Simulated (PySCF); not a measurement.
dimethyl thioether (C2H6S), singlet, at a GFN2-xTB geometry; M062X/6-31G*, IEF-PCM(dichloromethane) run with PySCF.

PySCF was given this input:
```python
from pyscf import gto, scf, dft, solvent

mol = gto.M(
    atom='''
C    -0.00785030    1.37740407   -0.51360720
S     0.00254915   -0.00233310    0.66481604
C     0.00387440   -1.37376512   -0.52330710
H    -0.00953359    2.29198623    0.06939964
H     0.88368653    1.33243683   -1.13329467
H    -0.90367752    1.32479552   -1.12646809
H     0.01000382   -2.29241661    0.05323624
H    -0.89238709   -1.32447364   -1.13580872
H     0.89497696   -1.31683233   -1.14263530
''',
    basis='6-31g*',
    verbose=4,
)

mf = dft.RKS(mol)
mf.xc = 'm062x'
mf = mf.PCM()
mf.with_solvent.method = 'IEF-PCM'
mf.with_solvent.eps = 8.93
mf.with_solvent.vdw_scale = 1.0
mf.kernel()
```

**Question.** What does PySCF print? Leave out banner, timings and long lists.

**Answer.** 
```
PySCF version 2.14.0

[INPUT] verbose = 4
[INPUT] num. atoms = 9
[INPUT] num. electrons = 34
[INPUT] charge = 0
[INPUT] spin (= nelec alpha-beta = 2S) = 0
[INPUT] symmetry False subgroup None
[INPUT] Mole.unit = angstrom
[INPUT] Symbol           X                Y                Z      unit          X                Y                Z       unit  Magmom
[INPUT]  1 C     -0.007850300000   1.377404070000  -0.513607200000 AA   -0.014834916996   2.602916455161  -0.970576943605 Bohr   0.0
[INPUT]  2 S      0.002549150000  -0.002333100000   0.664816040000 AA    0.004817195350  -0.004408920021   1.256320238818 Bohr   0.0
[INPUT]  3 C      0.003874400000  -1.373765120000  -0.523307100000 AA    0.007321554897  -2.596039836280  -0.988907098040 Bohr   0.0
[INPUT]  4 H     -0.009533590000   2.291986230000   0.069399640000 AA   -0.018015874084   4.331226255974   0.131146312743 Bohr   0.0
[INPUT]  5 H      0.883686530000   1.332436830000  -1.133294670000 AA    1.669925521667   2.517940686984  -2.141616544729 Bohr   0.0
[INPUT]  6 H     -0.903677520000   1.324795520000  -1.126468090000 AA   -1.707703017726   2.503500703851  -2.128716178162 Bohr   0.0
[INPUT]  7 H      0.010003820000  -2.292416610000   0.053236240000 AA    0.018904479999  -4.332039556304   0.100601913502 Bohr   0.0
[INPUT]  8 H     -0.892387090000  -1.324473640000  -1.135808720000 AA   -1.686367197198  -2.502892438806  -2.146367410693 Bohr   0.0
[INPUT]  9 H      0.894976960000  -1.316832330000  -1.142635300000 AA    1.691261342196  -2.488452455673  -2.159267777260 Bohr   0.0

nuclear repulsion = 110.920623758639
number of shells = 32
number of NR pGTOs = 129
number of NR cGTOs = 58
basis = 6-31g*
ecp = {}

******** <class 'pyscf.solvent._attach_solvent.PCMRKS'> ********
method = PCMRKS
initial guess = minao
damping factor = 0
level_shift factor = 0
DIIS = <class 'pyscf.scf.diis.CDIIS'>
diis_start_cycle = 1
diis_space = 8
diis_damp = 0
SCF conv_tol = 1e-09
SCF conv_tol_grad = None
SCF max_cycles = 50
direct_scf = True
direct_scf_tol = 1e-13
XC library pyscf.dft.libxc version 7.1.2
    S. Lehtola, C. Steigemann, M. J. T. Oliveira, and M. A. L. Marques,  SoftwareX 7, 1–5 (2018)
XC functionals = m062x
    Y. Zhao and D. G. Truhlar,  Theor. Chem. Acc. 120, 215 (2008)
    Y. Zhao and D. G. Truhlar,  Theor. Chem. Acc. 120, 215 (2008)
radial grids:
    Treutler-Ahlrichs [JCP 102, 346 (1995); DOI:10.1063/1.469408] (M4) radial grids

becke partition: Becke, JCP 88, 2547 (1988); DOI:10.1063/1.454033
pruning grids: <function nwchem_prune>
grids dens level: 3
symmetrized grids: False
atomic radii adjust function: <function treutler_atomic_radii_adjust>
small_rho_cutoff = 0
******** <class 'pyscf.solvent.pcm.PCM'> (In testing) ********

WARN: PCM is an experimental feature. It is still in testing.
Features and APIs may be changed in the future.

lebedev_order = 29 (302 grids per sphere)
eps = 8.93
frozen = False
Set gradient conv threshold to 3.16228e-05
Initial guess from minao.
tot grids = 105968
PCM E_diel = -0.00146331932007912
Solvent Energy = -0.00146331932007912
init E= -478.049804142281
  HOMO = -0.247674367097746  LUMO = 0.0194783157529432  gap/eV = 7.26959
PCM E_diel = -0.0113343082692905
Solvent Energy = -0.0113343082692905
cycle= 1 E= -477.916222218313  delta_E= 0.134  |g|= 0.161  |ddm|= 2.53
  HOMO = -0.255088562706768  LUMO = 0.104364115122995  gap/eV = 9.78121
PCM E_diel = -0.00834912159260027
Solvent Energy = -0.00834912159260027
cycle= 2 E= -477.924537327567  delta_E= -0.00832  |g|= 0.0566  |ddm|= 0.355
  HOMO = -0.275755414011759  LUMO = 0.089360474493406  gap/eV = 9.93531
PCM E_diel = -0.00915015997801148
Solvent Energy = -0.00915015997801148
cycle= 3 E= -477.925536830539  delta_E= -0.001  |g|= 0.0158  |ddm|= 0.116
  HOMO = -0.270982925001297  LUMO = 0.093362976884201  gap/eV = 9.91436
PCM E_diel = -0.00901068321650577
Solvent Energy = -0.00901068321650577
cycle= 4 E= -477.925623427228  delta_E= -8.66e-05  |g|= 0.0032  |ddm|= 0.0299
  HOMO = -0.271423619149147  LUMO = 0.0932879705382175  gap/eV = 9.92431
PCM E_diel = -0.0090122997234718
Solvent Energy = -0.0090122997234718
cycle= 5 E= -477.925626588098  delta_E= -3.16e-06  |g|= 0.000421  |ddm|= 0.0047
  HOMO = -0.271417597187044  LUMO = 0.0932593622527693  gap/eV = 9.92337
PCM E_diel = -0.00900970243105464
Solvent Energy = -0.00900970243105464
cycle= 6 E= -477.925626652224  delta_E= -6.41e-08  |g|= 0.000265  |ddm|= 0.000994
  HOMO = -0.271425709537122  LUMO = 0.0932671403462386  gap/eV = 9.92380
PCM E_diel = -0.00901140845362067
Solvent Energy = -0.00901140845362067
cycle= 7 E= -477.925626670743  delta_E= -1.85e-08  |g|= 1.86e-05  |ddm|= 0.000271
  HOMO = -0.271426656383494  LUMO = 0.0932672921927522  gap/eV = 9.92383
PCM E_diel = -0.00901120265167492
Solvent Energy = -0.00901120265167492
cycle= 8 E= -477.925626670944  delta_E= -2.01e-10  |g|= 4.08e-06  |ddm|= 5.45e-05
  HOMO = -0.271426515955559  LUMO = 0.0932676688355683  gap/eV = 9.92383
PCM E_diel = -0.00901121157876228
Solvent Energy = -0.00901121157876228
Extra cycle  E= -477.925626670951  delta_E= -6.93e-12  |g|= 1.97e-06  |ddm|= 9.74e-06
converged SCF energy = -477.925626670951
```
